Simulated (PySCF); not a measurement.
**Radial density of Rn²⁺ (radon, charge +2)**

UHF, [Xe] 4f14 5d10 6s1 6p5, high-spin 3P determinant (an excited configuration). All numbers are calculated (PySCF 2.14, the spin-free X2C one-electron Hamiltonian (Gaussian nucleus), in aug-cc-pwCVTZ-DK3 with one added diffuse shell each of s, d, f type (12s10p9d6f1g, 138 functions)).

```
r (bohr)  4πr²ρ (e/bohr)  4πr²(ρα − ρβ)
  0.0135           115.4         0.0099
  0.0227           110.6         0.0218
  0.0382           158.0         0.0428
  0.0642           143.4        -0.0110
   0.108           146.6         0.0648
   0.182           115.3        -0.0016
   0.306           107.1         0.1290
   0.514           51.89         0.1790
   0.865           27.75        -0.0246
    1.45           8.366         1.1831
    2.45           2.896         0.8060
    4.12          0.1973         0.0073
    6.92       0.0006532        -0.0001
```

Densities and radii are taken from the X2C orbitals without a picture-change correction, which distorts them close to the nucleus.

Spin-orbit coupling, absent here, splits the open shell strongly.

(1) Where is the radial spin density 4πr²(ρα − ρβ) most negative, and why is it negative at all?

Results:

(1) Around r = 0.865 bohr, down to -0.0246 e/bohr: exchange with the open shell polarises the paired shells in an unrestricted calculation.
